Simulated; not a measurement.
Charge is removed step by step from the 7s level of Bh, starting from [Rn] 5f14 6d5 7s2. Calculated with a radial shooting solver on a logarithmic mesh with Libxc functionals: scalar-relativistic Kohn-Sham, r2SCAN, spin-unpolarised, spherical densities, finite nucleus; meta-GGA in the generalised Kohn-Sham scheme; Fermi nuclear charge, rms radius 5.97 fm (estimated from 0.836 A^(1/3) + 0.57 fm).

removed (e) = 0: E - E(0) (eV) 0.000; eigenvalue (eV) -7.502; E minus straight line (eV) 0.000
removed (e) = 0.1: E - E(0) (eV) 0.782; eigenvalue (eV) -8.153; E minus straight line (eV) -0.302
removed (e) = 0.2: E - E(0) (eV) 1.630; eigenvalue (eV) -8.811; E minus straight line (eV) -0.538
removed (e) = 0.3: E - E(0) (eV) 2.543; eigenvalue (eV) -9.476; E minus straight line (eV) -0.708
removed (e) = 0.4: E - E(0) (eV) 3.523; eigenvalue (eV) -10.146; E minus straight line (eV) -0.812
removed (e) = 0.5: E - E(0) (eV) 4.571; eigenvalue (eV) -10.822; E minus straight line (eV) -0.848
removed (e) = 0.6: E - E(0) (eV) 5.686; eigenvalue (eV) -11.504; E minus straight line (eV) -0.816
removed (e) = 0.7: E - E(0) (eV) 6.870; eigenvalue (eV) -12.192; E minus straight line (eV) -0.716
removed (e) = 0.8: E - E(0) (eV) 8.123; eigenvalue (eV) -12.885; E minus straight line (eV) -0.547
removed (e) = 0.9: E - E(0) (eV) 9.445; eigenvalue (eV) -13.583; E minus straight line (eV) -0.309
removed (e) = 1: E - E(0) (eV) 10.838; eigenvalue (eV) -14.286; E minus straight line (eV) 0.000

Removing the whole electron costs 10.838 eV by Delta-SCF, against 7.502 eV from minus the eigenvalue at the starting occupation. Slater's transition state (half an electron removed) gives 10.822 eV. Integrating minus the eigenvalue over the occupation (Janak's theorem) gives 10.846 eV. In this scalar-relativistic scheme the density is built from large components alone, so the theorem holds only approximately. The mean slope of the eigenvalue, de/dn, is 6.78 eV per electron.

Timing: 11 timed runs behind this needed 0.16 to 0.17 s of wall time each (median 0.16 s), on one thread (processor not recorded).
